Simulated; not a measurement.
Question: The mean radii <r> (bohr) of the occupied orbitals of an atom or ion are listed with their occupations. Method: scalar-relativistic Kohn-Sham, LB94 model potential, spin-polarised, spherical densities, finite nucleus; Fermi nuclear charge, rms radius of each element as measured or else 0.836 A^(1/3) + 0.57 fm; computed with a radial shooting solver on a logarithmic mesh with Libxc functionals.

| orbital | occ. | <r> |
|---|---|---|
| 1s up | 1 | 0.01455 |
| 1s down | 1 | 0.01454 |
| 2s up | 1 | 0.06103 |
| 2s down | 1 | 0.06103 |
| 2p up | 3 | 0.05619 |
| 2p down | 3 | 0.05620 |
| 3s up | 1 | 0.1555 |
| 3s down | 1 | 0.1555 |
| 3p up | 3 | 0.1578 |
| 3p down | 3 | 0.1579 |
| 3d up | 5 | 0.1425 |
| 3d down | 5 | 0.1426 |
| 4s up | 1 | 0.3096 |
| 4s down | 1 | 0.3090 |
| 4p up | 3 | 0.3215 |
| 4p down | 1 | 0.3209 |

Name the element and its charge. Open shells, if any, are filled with parallel spins first.

Answer: Z = 88, radium, charge +54: Ra54+ in [Ar] 3d10 4s2 4p4. The 1s radius gives Z: for a bare nucleus <r> = (2 gamma + 1)/(2Z) with gamma = sqrt(1 - (Z/c)^2), 0.01439 bohr for Z = 88, and screening makes it slightly larger (0.01455 here). The occupations add up to 34, and the charge is Z minus that.

Run time: the run behind this took 0.26 s of wall time on one thread (processor not recorded).
